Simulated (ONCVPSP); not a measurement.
# uranium (U), ONCV: configuration errors across variants

```json
{
 "Element": "U (Z = 92)",
 "Generator": "ONCVPSP 4.0.1",
 "Type": "optimised norm-conserving Vanderbilt (ONCV)",
 "Functional": "PBE",
 "Relativity": "scalar-relativistic",
 "Frozen core": "[Xe] 4f14 5d10",
 "Valence charge": "14",
 "Reference configuration": "5f2 6s2 6p6 6d2 7s2",
 "Partial waves": "6s+7s: rc 2.65 bohr, ncon 4, nbas 7, qcut 5.1 1/bohr, 2 projectors; 6p: rc 2.80 bohr, ncon 4, nbas 8, qcut 6.2 1/bohr, 3 projectors, debl 3.2 Ha; 6d: rc 3.60 bohr, ncon 4, nbas 8, qcut 4.5 1/bohr, 2 projectors, debl 3.2 Ha; 5f: rc 1.50 bohr, ncon 4, nbas 8, qcut 9.4 1/bohr, 2 projectors, debl 2 Ha",
 "Local potential": "polynomial inside 1.40 bohr (lpopt 5, dvloc0 3 Ha)",
 "Core correction": "Teter function, fcfact 6, rcfact 1.35"
}
```

All-electron excitation energies from the reference (eV): (1) 5f3 6s2 6p6 6d1 7s2 -2.155; (2) 5f3 6s2 6p6 6d1 7s1 4.552; (3) 5f3 6s2 6p6 6d1 7s0 16.600; (4) 5f3 6s1 6p6 6d1 7s2 50.664.

1 further variants failed, have other tests or too few solved ones, and are left out.

A true bound ghost makes a file unfit for plane-wave use even where its test errors are small: the radial tests pick states by their node count and pass the ghost by.

Errors AE − PS in meV (a dash: test not solved or not reliable):

```json
{"change": "base", "(1)": "-94", "(2)": "-64", "(3)": "-45", "(4)": "-32", "bound ghosts": "s", "GHOST(+) flags above zero": "p"}
{"change": "d: qcut 2.6", "(1)": "–", "(2)": "-151", "(3)": "-128", "(4)": "-41", "bound ghosts": "s", "GHOST(+) flags above zero": "p, d"}
{"change": "d: qcut 3.2", "(1)": "–", "(2)": "-102", "(3)": "-77", "(4)": "-26", "bound ghosts": "s", "GHOST(+) flags above zero": "p, d"}
{"change": "d: qcut 3.9", "(1)": "–", "(2)": "-75", "(3)": "-54", "(4)": "-31", "bound ghosts": "s", "GHOST(+) flags above zero": "p"}
{"change": "d: qcut 4.3", "(1)": "-97", "(2)": "-67", "(3)": "-47", "(4)": "-32", "bound ghosts": "s", "GHOST(+) flags above zero": "p"}
{"change": "d: qcut 4.9", "(1)": "-89", "(2)": "-60", "(3)": "-42", "(4)": "-33", "bound ghosts": "s", "GHOST(+) flags above zero": "p"}
{"change": "d: qcut 5.4", "(1)": "-90", "(2)": "-60", "(3)": "-42", "(4)": "-33", "bound ghosts": "s", "GHOST(+) flags above zero": "p"}
```

(1) Give the same row for: d: qcut 6.1.

## Answers

(1) –, -84, -56, -56; bound ghosts: s, d; GHOST(+) flags above zero: p, d.

Time and hardware: 8 timed runs behind this took 7.2 to 7.6 s of wall time each (median 7.5 s), on one thread (processor not recorded).
